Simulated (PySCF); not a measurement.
**Magnetic susceptibility: SMILES C#CC#C/C(F)=C\C(=O)O, C₇H₃FO₂**

Geometry:
```tsv
atom	x (Å)	y (Å)	z (Å)
C1	1.293	-2.686	-3.186
C2	1.119	-1.744	-2.454
C3	0.937	-0.676	-1.645
C4	0.738	0.260	-0.899
C5	0.580	1.389	-0.088
F6	1.378	2.429	-0.399
C7	-0.279	1.513	0.938
C8	-1.174	0.428	1.333
O9	-1.255	-0.658	0.813
O10	-1.932	0.780	2.385
H11	1.435	-3.512	-3.816
H12	-0.327	2.428	1.505
H13	-2.518	0.048	2.633
```

Computed with GIAO HF/6-31++G** magnetisability, rotational g tensor and spin-rotation constants, non-relativistic, gas phase (PySCF). Geometry: GFN2-xTB.

Task: How diamagnetic is it, and how anisotropic?

Result: Isotropic -1257 × 10⁻³⁰ J/T², or -75.7 × 10⁻⁶ cm³/mol; principal values -1362, -1248, -1161 × 10⁻³⁰ J/T², anisotropy 175 × 10⁻³⁰ J/T² (root of half the summed squared differences of the principal values). The susceptibility is in cgs units.

Task: Split it along the inertial axes a, b, c into diamagnetic and paramagnetic parts about the centre of mass, with the quadrupole moment.

Result: 
```csv
axis,χ (10⁻⁶ cm³/mol),diamagnetic (10⁻⁶ cm³/mol),paramagnetic (10⁻⁶ cm³/mol),summed x² of all electrons (Å²),quadrupole Θ (D Å)
a,-75.1,-632.1,557.0,363.2,+19.03
b,-70.0,-1591.3,1521.3,137.1,-9.72
c,-82.0,-2122.8,2040.8,11.8,-9.31
```
Anisotropies 2χaa − χbb − χcc = +1.8 and 2χbb − χaa − χcc = +17.2 × 10⁻⁶ cm³/mol. Θ is traceless in Buckingham's convention.

Task: And the rotational g tensor?

Result: 
```csv
axis,rotational constant (GHz),g,nuclear part,electronic part
a,2.0325,-0.0245,0.5073,-0.5318
b,0.7568,-0.0049,0.5360,-0.5409
c,0.5515,-0.0005,0.5282,-0.5287
```
Asymmetric top; isotopes 12C, 19F, 1H, 16O; no vibrational averaging.

Timing: the PySCF run behind this (13 atoms in its input) took 17 s on one thread of Arm Neoverse V2, with a peak memory of 0.87 GiB. The host was shared with other jobs.
